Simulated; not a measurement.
A set of 12 reactions (ligand exchange), with CCSD(T)/CBS values in kJ/mol:

```csv
reaction,ΔE
`NB(O[SiH3])O[SiH3]` + H₂S → `NB(S)O[SiH3]` + `O[SiH3]`,61.1
`[AlH2][SiH2][SiH3]` + `NCN` → `NCN[SiH3]` + `[AlH2][SiH3]`,-32.6
`CB/C=C/Cl` + `NC=[Se]` → `CBNC=[Se]` + `C=CCl`,-89.7
`[Br][InH][Br]` + `CNC` → `C[N](C)[InH][Br]` + HBr,113.5
`[BH2][InH][F]` + `C=C(N)O` → `BOC(=C)N` + `[F][InH2]`,-131.4
`[F][Zn][CH2]BCl` + HCl → `ClBCl` + `[CH3][Zn][F]`,-47.9
`FC(F)(F)OBCl` + H–F → `FBOC(F)(F)F` + HCl,-56.6
`FB(F)[SiH3]` + H₂Se → `FB([SiH3])[SeH]` + H–F,78.3
`[OH][Ge]([F])([Cl])[Cl]` + HCl → `[F][Ge]([Cl])([Cl])[Cl]` + H₂O,-27.0
`FB(F)[SiH3]` + NH₃ → `NB(F)F` + SiH₄,-134.1
`CO[SiH](N)O[SiH3]` + `O[SiH](O)[SiH3]` → `O[SiH]([SiH3])O[SiH3]` + `CO[SiH](N)O`,4.8
`FC[SiH](F)CCl` + NH₃ → `N[SiH](F)CF` + `CCl`,-73.1
```

Program: an electronic-structure code. Geometries: PBE0-D4/def2-TZVP. ΔE: electronic, gas phase. CCSD(T)/CBS is the MP2 limit (def2-TZVPP, def2-QZVPP) plus CCSD(T) − MP2 in def2-TZVPP, frozen cores. This one scheme is used for every species. DFT in def2-TZVPP. B3LYP here is the variant with VWN-RPA as its local correlation; programs differ in this. Elements past krypton have def2 core potentials. For Br, Ge, In, Se outer-core shells are correlated without core-valence functions, which leaves a few kJ/mol of doubt a bond. Scalar relativity is left out up to krypton. One conformer a species, not always the lowest.

(1) Give the mean, mean absolute and largest difference (level minus CCSD(T)/CBS, kJ/mol) for: r2SCAN-D4, PBE0-D4, B3LYP-D4, ωB97X-V, ωB97M-V, B2PLYP, PBE, B3LYP, HF/def2-TZVPP, MP2/def2-TZVPP, SCS-MP2/def2-TZVPP, CCSD/def2-TZVPP, CCSD(T)/def2-TZVPP, MP2/def2-QZVPP. (An estimate is asked.)

The largest T1 diagnostic in the set is 0.017, for `CBNC=[Se]` (customary mark 0.02).

CCSD(T)/CBS is a level of theory with its own doubt, and the functionals carry their triple-zeta basis error, so these figures describe this set and don't rank the functionals.

## Answers

(1) The program gave:
```json
{"level": "r2SCAN-D4", "mean": "1.0", "mean absolute": "4.6", "largest": "10.8"}
{"level": "PBE0-D4", "mean": "2.4", "mean absolute": "4.1", "largest": "12.8"}
{"level": "B3LYP-D4", "mean": "0.1", "mean absolute": "4.9", "largest": "10.1"}
{"level": "ωB97X-V", "mean": "1.7", "mean absolute": "3.8", "largest": "13.2"}
{"level": "ωB97M-V", "mean": "0.7", "mean absolute": "4.6", "largest": "13.2"}
{"level": "B2PLYP", "mean": "-0.5", "mean absolute": "5.5", "largest": "13.1"}
{"level": "PBE", "mean": "2.3", "mean absolute": "6.3", "largest": "18.3"}
{"level": "B3LYP", "mean": "0.5", "mean absolute": "7.1", "largest": "18.5"}
{"level": "HF/def2-TZVPP", "mean": "2.2", "mean absolute": "15.8", "largest": "44.9"}
{"level": "MP2/def2-TZVPP", "mean": "-1.8", "mean absolute": "2.8", "largest": "-7.7"}
{"level": "SCS-MP2/def2-TZVPP", "mean": "-1.3", "mean absolute": "3.6", "largest": "-10.4"}
{"level": "CCSD/def2-TZVPP", "mean": "0.8", "mean absolute": "3.9", "largest": "11.1"}
{"level": "CCSD(T)/def2-TZVPP", "mean": "0.2", "mean absolute": "2.3", "largest": "6.1"}
{"level": "MP2/def2-QZVPP", "mean": "-2.0", "mean absolute": "3.0", "largest": "-7.3"}
```

Wall-clock times of runs on species here (2 to 15 atoms): PBE0-D4/def2-TZVPP single point (43 runs), 0.15 to 10 s each on 2 to 4 threads, plus one NVIDIA H100 GPU for 3 of the runs; r2SCAN-D4/def2-TZVPP single point (43 runs), 0.45 to 13 s each on 2 to 4 threads, plus one NVIDIA H100 GPU for 3 of the runs; wB97X-V/def2-TZVPP single point (43 runs), 0.4 to 17 s each on 2 to 4 threads, plus one NVIDIA H100 GPU for 3 of the runs; CCSD(T)/def2-QZVPP single point (14 runs), 0.75 to 46 s each on 2 to 4 threads, plus one NVIDIA H100 GPU for 3 of the runs; CCSD(T)/def2-TZVPP single point (41 runs), 0.25 s to 4.1 min each on 2 to 4 threads, plus one NVIDIA H100 GPU for 7 of the runs; PBE0-D4/def2-TZVP vibrational analysis (35 runs), 0.8 s to 7.5 min each on 2 to 4 threads, plus one NVIDIA H100 GPU for 4 of the runs. They ran on various AMD EPYC, Arm Neoverse and Intel Xeon processors (where recorded). Some hosts and some GPUs were shared, so the times are rough. The program was a development build.
